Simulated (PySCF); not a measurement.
Br$_{2}$Hg, singlet, at a GFN2-xTB geometry (such geometries of metal compounds can be far from the true shape) (core potentials on Hg); B3LYP/def2-SV(P) in PySCF.

This input is right and runs as meant.

PySCF was given this input:
```python
from pyscf import gto, scf, dft

mol = gto.M(
    atom='''
Hg    0.00000000    0.00000000    0.00000000
Br    0.00000000    0.00000000    2.42322459
Br   -0.00000000   -0.00000000   -2.42322459
''',
    basis='def2-sv(p)',
    ecp={'Hg': 'def2-sv(p)'},
    verbose=5,
)

mf = dft.RKS(mol)
mf.xc = 'b3lyp'
mf.kernel()
```

It converges to -5301.35120 Eh.

Edit:
```diff
 mf.xc = 'b3lyp'
+mf.disp = 'd3-bj'
 mf.kernel()
```

Task: Predict the outcome of the edited job.

Result: The dispersion key is misspelt. The program stops before any SCF cycle: `ValueError: Unknown dispersion version d3-bj.`.

Edit:
```diff
     atom='''
-Hg    0.00000000    0.00000000    0.00000000
+Hgx    0.00000000    0.00000000    0.00000000
```

Task: What does the program do after this edit?

Result: The element symbol of atom 1 was typed as Hgx. The program stops before any SCF cycle: `RuntimeError: Unsupported atom symbol HGX`.

Edit:
```diff
 mf.xc = 'b3lyp'
-mf.kernel()
+mf.kernel
+print('E =', mf.e_tot)
```

Task: What happens when this is run?

Result: mf.kernel was named but not called. No SCF is run; the script ends without an error and prints an energy of 0.

Edit:
```diff
     atom='''
-Hg    0.00000000    0.00000000    0.00000000
+Hg    0.00000000    0.00000000
```

Task: Predict the outcome of the edited job.

Result: The z coordinate of atom 1 was lost. The program stops before any SCF cycle: `ValueError: Zmatrix format error at L1 Br    0.00000000    0.00000000    2.42322459`.
